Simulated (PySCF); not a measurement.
Identify the unknown among the candidates.

All candidates are C10H11P.

* 13C NMR: chemical shifts (computed TMS as zero) by class: 194.6 (1 C), 148.6 (1 C), 146.5 (1 C), 143.6 (1 C), 138.3 (1 C), 134.8 (1 C), 134.5 (1 C), 131.0 (1 C), 124.9 (1 C), 25.4 (1 C) ppm [GIAO PBE0/pcSseg-1]
* Dipole: 1.63 D [PBE0/pcSseg-1]
* 1H NMR: chemical shifts (computed TMS as zero) by class: 9.00 (1 H), 7.59 (1 H), 7.56 (1 H), 7.55 (1 H), 7.53 (1 H), 6.47 (1 H), 5.36 (1 H), 5.20 (1 H), 2.47 (3 H) ppm [GIAO PBE0/pcSseg-1]
* NMR, other nuclei: isotropic shieldings of nuclei other than C and H, by class: 28 (1 P) ppm [GIAO PBE0/pcSseg-1]
* Rotational structure: rotational constants A, B, C: 1.412, 0.694, 0.625 GHz [GFN2-xTB]

Gas-phase values; electronic properties from PySCF, density fitting. Levels stand in brackets. One conformer (not necessarily the lowest) at the GFN2-xTB geometry, without solvent, vibrations or thermal averaging. Each NMR value is the plain mean over a class of atoms that symmetry, rotation or inversion makes alike.

Question: Which candidate is it?
A. `C=C/C=P\c1ccccc1C`
B. `C=[P@@]1(C)C=Cc2ccccc21`
C. `CCP1C=C1c1ccccc1`
D. `C=C/P=C(/C)c1ccccc1`

Answer: A. It is `C=C/C=P\c1ccccc1C`. Numbering: `[CH2:1]=[CH:2]/[CH:3]=[P:4]\[c:5]1[cH:6][cH:7][cH:8][cH:9][c:10]1[CH3:11]`. 10 carbons fall into 10 classes; from least to most shielded: carbon bonded to C, P and H [C3] (194.6 ppm), substituted aromatic carbon [C5] (148.6 ppm), substituted aromatic carbon [C10] (146.5 ppm), alkene CH carbon [C2] (143.6 ppm), aromatic CH carbon [C6] (138.3 ppm), aromatic CH carbon [C8] (134.8 ppm), aromatic CH carbon [C9] (134.5 ppm), aromatic CH carbon [C7] (131.0 ppm), terminal =CH2 carbon [C1] (124.9 ppm), benzylic-type carbon [C11] (25.4 ppm). Hydrogen classes from least to most shielded: 1 H on a carbon bonded to C, P and H, C3 (9.00 ppm), 1 H on an aromatic CH carbon, C8 (7.59 ppm), 1 H on an aromatic CH carbon, C6 (7.56 ppm), 1 H on an aromatic CH carbon, C9 (7.55 ppm), 1 H on an aromatic CH carbon, C7 (7.53 ppm), 1 H on an alkene CH carbon, C2 (6.47 ppm), 1 H on a terminal =CH2 carbon, C1 (5.36 ppm), 1 H on a terminal =CH2 carbon, C1 (5.20 ppm), 3 H on a benzylic-type carbon, C11 (2.47 ppm, a mean of values up to 0.5 ppm apart in this geometry). The other shieldings belong to: 28 ppm, phosphorus bonded to 2 C [P4]. The optimised geometry has point group C1 and is an asymmetric top.

The others, at the same levels:
- `CCP1C=C1c1ccccc1` fails: it has 8 carbon classes against 10; its computed 13C shifts are 146.0 (1 C), 138.1 (2 C), 135.5 (1 C), 134.2 (2 C), 133.7 (1 C), 128.3 (1 C), 40.7 (1 C), 15.4 (1 C) ppm, 1H shifts are 8.37 (1 H), 8.13 (2 H), 7.78 (2 H), 7.68 (1 H), 1.22 (3 H), 1.00 (2 H) ppm and rotational constant A is 1.974 GHz (against 1.412 GHz).
- `C=C/P=C(/C)c1ccccc1` fails: it has 8 carbon classes against 10; its computed 13C shifts are 212.5 (1 C), 156.1 (1 C), 149.9 (1 C), 135.1 (1 C), 134.4 (2 C), 134.3 (1 C), 133.4 (2 C), 30.7 (1 C) ppm, 1H shifts are 7.66 (2 H), 7.61 (1 H), 7.51 (2 H), 7.24 (1 H), 6.23 (1 H), 6.14 (1 H), 2.80 (3 H) ppm and rotational constant A is 1.504 GHz (against 1.412 GHz).
- `C=[P@@]1(C)C=Cc2ccccc21` fails: its computed 13C shifts are 148.6 (1 C), 146.7 (1 C), 145.6 (1 C), 142.0 (1 C), 137.4 (1 C), 136.8 (1 C), 132.9 (1 C), 129.2 (1 C), 16.4 (1 C), -0.6 (1 C) ppm, 1H shifts are 8.31 (1 H), 7.74 (1 H), 7.64 (1 H), 7.55 (1 H), 7.28 (1 H), 6.54 (1 H), 1.64 (3 H), 0.20 (2 H) ppm and rotational constant A is 1.800 GHz (against 1.412 GHz).

Each candidate is one conformer, not necessarily the lowest. The conformers computed, where there is a choice (atom-mapped SMILES and torsion angles):
- `[CH2:1]=[CH:2]/[CH:3]=[P:4]\[c:5]1[cH:6][cH:7][cH:8][cH:9][c:10]1[CH3:11]`: C1–C2–C3–P4 180°, C3–P4–C5–C6 -83°
- `[CH3:1][CH2:2][P:3]1[CH:4]=[C:5]1[c:6]1[cH:7][cH:8][cH:9][cH:10][cH:11]1`: C1–C2–P3–C4 128°, C4–C5–C6–C7 -177°
- `[CH2:1]=[CH:2]/[P:3]=[C:4](/[CH3:5])[c:6]1[cH:7][cH:8][cH:9][cH:10][cH:11]1`: C1–C2–P3–C4 -162°, P3–C4–C6–C7 -136°

Time and hardware: 4 timed runs behind this (PBE0/pcSseg-1 NMR shielding; inputs of 22 atoms) took 71 s to 3.2 min of wall time each, on one thread of Arm Neoverse V1 or Arm Neoverse V2 (where recorded). Some hosts were shared with other jobs, which can slow a run.
